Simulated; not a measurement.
Saddle point of CH6ClNSi, singlet (CH₆ClNSi ([CH3][NH][SiH2][Cl]) → CH₅N ([CH3][NH2]) + SiHCl ([SiH][Cl]) (still joined by a long Si–N bond); bonds formed: N2–H4; bonds broken: Si1–H4; bonds weakened to dative contacts: Si1–N2), PBE0-D4/def2-TZVP structure:

```xyz
10
angstrom
Si -0.8996 1.3235 0.0733
N 0.1282 -0.0527 -0.6059
C 0.4052 -1.2019 0.2374
H -1.2535 -0.0480 -0.7036
H -0.5556 2.3789 -0.9284
Cl -0.0295 2.0055 1.8477
H 0.8214 0.0914 -1.3337
H 1.2687 -1.0260 0.8838
H -0.4615 -1.3691 0.8868
H 0.5760 -2.1018 -0.3572
```

Energies are electronic, without zero-point energy. Barriers and step energies count from the start structure reached by relaxing down the imaginary mode; all methods use the PBE0-D4 structures, on which another method's saddle can fall below an end. Computed with an electronic-structure code (basis: def2-TZVPP, with def2-QZVPP for the basis limit); correlated methods freeze the cores. B3LYP uses VWN-RPA correlation. Extrapolation: Hartree–Fock as exp(−7.88 √X), correlation as X^−2.97.

```
      method  barrier (kJ/mol)  step energy (kJ/mol)
       SPW92                 ?                 113.8
      PBE-D4             255.8                 115.1
     BLYP-D4             269.0                 117.2
   r2SCAN-D4             280.4                 135.3
      B97M-V             285.5                 125.8
     PBE0-D4             285.6                 125.3
    B3LYP-D4             292.6                 126.6
  r2SCAN0-D4             300.7                 138.1
    BHLYP-D4                 ?                 138.0
CAM-B3LYP-D4                 ?                 134.9
     wB97X-V             310.2                 136.9
     wB97M-V             300.1                 123.8
      B2PLYP             300.1                 134.7
    PBE-QIDH             307.2                 137.7
  RPA on PBE             292.8                 122.8
          HF             382.5                 153.5
         MP2             303.6                 140.2
        CCSD             316.9                 132.1
     CCSD(T)             301.9                 129.1
```

Problem. Fill in the withheld barriers. (To be estimated.)

Solution. The calculation gives: SPW92 241.5; BHLYP-D4 327.7; CAM-B3LYP-D4 307.0 kJ/mol. Each is the energy of the saddle less that of the start structure, by the same method.

For comparison, the barrier by CCSD(T) at an estimated basis limit (MP2 extrapolated from triple and quadruple zeta, plus CCSD(T) − MP2 in triple zeta) is 301.6 kJ/mol.

The T1 diagnostic stays at or below 0.013. The restricted Hartree–Fock reference is unstable towards an unrestricted one at one or more of these structures.

Losses and insertions of silylenes and their heavier kin drive the gas-phase chemistry of silicon and germanium vapour deposition.

Labels in which every atom is bracketed show which atoms are joined, not bond orders.

For scale, one of the runs: CCSD(T)/def2-TZVPP, 230 basis functions, launched by `dft run in.yaml --threads 4 --pin off --events-out ev --progress --plain --max-ram 9574MiB`. The run took 21 s on 4 CPU threads of an AMD EPYC 9R45 (shared host), with 3.8 GiB of host memory at its peak.
